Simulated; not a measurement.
Input:

Input:
```yaml
crystal:
  periodic: [false, false, false]
  atoms:
    - {symbol: Zr, position_ang: [-0.08261741, 0.02807501, 0.15627490]}
    - {symbol: O, position_ang: [-1.25764503, -1.24985509, -0.28489020]}
    - {symbol: F, position_ang: [-0.26147062, 1.67266868, -0.96336199]}
    - {symbol: F, position_ang: [1.74656581, -0.68646421, 0.52204262]}
basis:
  gaussian:
    orbitals: def2-SVP
hamiltonian:
  xc: {name: PBE0}
total_charge: -1
magnetization: {spin_polarized: true, initial_magnetization: 1}
```

Problem. Predict the final energy.

Solution. -321.70955 Eh (PBE0/def2-SVP). The basis has 73 functions.

The spin state was set by rule; other spins were not relaxed.
